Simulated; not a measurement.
A set of 12 reactions (hydrogenolysis), with CCSD(T)/CBS values in kJ/mol:

| reaction | ΔE |
| --- | --- |
| `NB(N)CO` + H₂ → CH₃OH + `NBN` | -24.4 |
| `[F][Mg][Br]` + H₂ → `[F][MgH]` + HBr | 185.3 |
| `FCOCCCl` + H₂ → `COCF` + `CCl` | -45.1 |
| `CB(C)O` + H₂ → `CBC` + H₂O | 121.9 |
| `BS[SiH2]BC` + H₂ → BH₃ + `CB[SiH2]S` | 80.5 |
| `[OH][GaH2]` + H₂ → `[GaH3]` + H₂O | 53.6 |
| `BOC(=C)N` + H₂ → BH₃ + `C=C(N)O` | 112.5 |
| `O[SiH2]/C=C\[SiH](O)F` + H₂ → `O[SiH2]F` + `C=C[SiH2]O` | -2.4 |
| `BOC1CO1` + H₂ → `C1CO1` + `BO` | -78.2 |
| `ClC1(Br)O[SiH2]1` + H₂ → `ClC1O[SiH2]1` + HBr | -77.8 |
| `COCCOC` + H₂ → `COC` + `COC` | -41.8 |
| `C[CH2][Zn][CH3]` + H₂ → `[CH3][ZnH]` + `CC` | -47.9 |

Isolated molecules relaxed with PBE0-D4/def2-TZVP; ΔE leaves out vibrations. CBS: MP2 limit from def2 TZ/QZ plus the TZ coupled-cluster correction, frozen cores. This one scheme is used for every species. Functionals use def2-TZVPP. B3LYP here is the variant with VWN-RPA as its local correlation; programs differ in this. For Br, Ga, Mg outer-core shells are correlated without core-valence functions, which leaves a few kJ/mol of doubt a bond. Scalar relativity is left out up to krypton. One conformer a species, not always the lowest.

Question: Give the mean, mean absolute and largest difference (level minus CCSD(T)/CBS, kJ/mol) for: PBE-D4, r2SCAN-D4, PBE0-D4, B3LYP-D4, ωB97X-V, B2PLYP, PBE, HF/def2-TZVPP, MP2/def2-TZVPP, CCSD(T)/def2-TZVPP, HF/def2-QZVPP, SCS-MP2/def2-QZVPP, HF/CBS(def2), MP2/CBS(def2). (An estimate is asked.)

Answer: the program gave:
| level | mean | mean absolute | largest |
| --- | --- | --- | --- |
| PBE-D4 | 4.2 | 6.0 | 15.4 |
| r2SCAN-D4 | 4.2 | 4.9 | 9.5 |
| PBE0-D4 | -1.2 | 3.2 | -7.1 |
| B3LYP-D4 | -0.3 | 3.6 | -7.7 |
| ωB97X-V | -2.5 | 3.6 | -9.0 |
| B2PLYP | -4.3 | 5.2 | -9.3 |
| PBE | -1.5 | 4.7 | -12.4 |
| HF/def2-TZVPP | -24.7 | 25.0 | -39.9 |
| MP2/def2-TZVPP | 4.0 | 4.0 | 7.8 |
| CCSD(T)/def2-TZVPP | -1.3 | 2.1 | -6.9 |
| HF/def2-QZVPP | -24.9 | 25.3 | -40.3 |
| SCS-MP2/def2-QZVPP | -1.4 | 3.1 | -6.4 |
| HF/CBS(def2) | -24.9 | 25.4 | -40.4 |
| MP2/CBS(def2) | 5.3 | 5.5 | 11.6 |

The largest T1 diagnostic in the set is 0.015, for `[OH][GaH2]` (customary mark 0.02).

CCSD(T)/CBS is a level of theory with its own doubt, and the functionals carry their triple-zeta basis error, so these figures describe this set and don't rank the functionals.

Wall times of runs on species here (2 to 16 atoms): PBE-D4/def2-TZVPP single point (33 runs), 0.1 to 6 s each on 2 to 4 threads, plus one NVIDIA H100 GPU for 2 of the runs; r2SCAN-D4/def2-TZVPP single point (33 runs), 0.2 to 15 s each on 2 to 4 threads, plus one NVIDIA H100 GPU for 2 of the runs; PBE0-D4/def2-TZVP relaxation (33 runs), 0.15 s to 2 min each on 2 to 4 threads, plus one NVIDIA H100 GPU for 3 of the runs; PBE0-D4/def2-TZVP vibrational analysis (30 runs), 0.15 s to 4 min each on 2 to 4 threads, plus one NVIDIA H100 GPU for 2 of the runs. They ran on various AMD EPYC, Arm Neoverse and Intel Xeon processors (where recorded). Some hosts and some GPUs were shared, so the times are rough. The program was a development build.
